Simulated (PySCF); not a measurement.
Species: cyclo-(Cl2SiCH2)2, C2H4Cl4Si2.
Z-matrix (Å and degrees, PBE0-D3(BJ)/def2-SVP geometry), rows numbered from 1:
```
Si
Cl  1  2.0587
Cl  1  2.0570  2  110.06
C   1  1.8851  2  113.23  3  -127.77
Si  4  1.8855  1   86.87  2  -115.91
Cl  5  2.0588  4  113.41  1  -118.32
Cl  5  2.0571  4  113.11  1   115.70
C   1  1.8853  2  113.11  3   127.87
H   4  1.1000  1  115.44  2     0.71
H   4  1.1005  1  114.47  2   128.61
H   8  1.1005  1  114.78  2  -128.09
H   8  1.1004  1  115.08  2    -0.24
```

The closed-shell ground state was solved at several levels (PySCF, density fitting, gas phase, non-relativistic).

```tsv
level	basis functions	total energy (Eh)	HOMO (eV)	LUMO (eV)	gap (eV)	dipole (D)
PBE0/pcSseg-1	198	-2497.6002	-8.59	-0.82	7.77	0.08
B3LYP/pcSseg-1	198	-2498.6366	-8.30	-0.92	7.38	0.07
```

(1) What might CAM-B3LYP/def2-SVPD (228 basis functions) give for the same quantities?

(2) Over all these levels, which gives the widest orbital gap and which the narrowest?

(3) How far do the dipole and the HOMO energy spread over the levels?

Answers

(1) Total energy -2497.8710 Eh, HOMO -9.81 eV, LUMO 0.20 eV, gap 10.01 eV, dipole 0.07 D.

(2) CAM-B3LYP/def2-SVPD (range-separated hybrid) has the widest, 10.01 eV, and B3LYP/pcSseg-1 (global hybrid, 20 % exact exchange) the narrowest, 7.38 eV. Functional and basis both differ between the two, so the spread mixes both effects.

(3) The dipole runs from 0.07 to 0.08 D (mean 0.07 D) and the HOMO from -9.81 to -8.30 eV.

One conformer stands for the species.

Wall time of the runs with 12 atoms in the input: B3LYP/pcSseg-1 NMR shielding, 46 s; PBE0/pcSseg-1 NMR shielding, 60 s; TDDFT CAM-B3LYP/def2-SVPD, 7 min. They ran on one thread of Arm Neoverse N1. This isn't a like-for-like benchmark. The hosts were shared with other jobs.
